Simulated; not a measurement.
Values are calculated unless marked as measured or tabulated.
V4+, configuration [Ne] 3s2 3p5 3d2 (not the ground configuration). Code: a radial shooting solver on a logarithmic mesh with Libxc functionals. Model: scalar-relativistic Kohn-Sham, exchange-only LDA, spin-unpolarised, spherical densities, finite nucleus; Fermi nuclear charge, rms radius 3.6002 fm.

Local quantities along the radius. ELF = 1/(1 + alpha^2) is the electron localisation function; alpha = (tau - tau_W)/tau_unif compares the Pauli kinetic energy density with that of the uniform gas. tau is taken from the large components.

r (bohr)    ELF    alpha
0.003672  1.000  0.01537
0.004781  1.000  0.01623
0.006225  1.000  0.01758
0.008042  1.000  0.01957
0.01047   0.999  0.02271
0.01353   0.999  0.02748
0.01761   0.999  0.03558
0.02293   0.998  0.04987
0.02963   0.994  0.07621
0.03858   0.983   0.1333
0.05023   0.933   0.2677
0.06489   0.746   0.5840
0.08449   0.398    1.231
0.11      0.269    1.648
0.1421    0.434    1.142
0.1851    0.723   0.6187
0.239     0.837   0.4410
0.3113    0.777   0.5354
0.4053    0.335    1.411
0.5236    0.143    2.451
0.6817    0.525   0.9503
0.8877    0.795   0.5079
1.147     0.754   0.5712
1.493     0.472    1.057
1.944     0.101    2.980
2.511     0.008    11.12
3.27      0.000    54.17
4.224     0.000    351.9

On this mesh the ELF has minima near r = 0.11, 0.52 bohr, which separate the shells, and maxima near 0.24 (0.84), 1.0 (0.80).

Run time: the run behind this took 0.07 s of wall time on one thread of Intel Xeon Platinum 8488C. The host was shared with other jobs, which can slow a run.
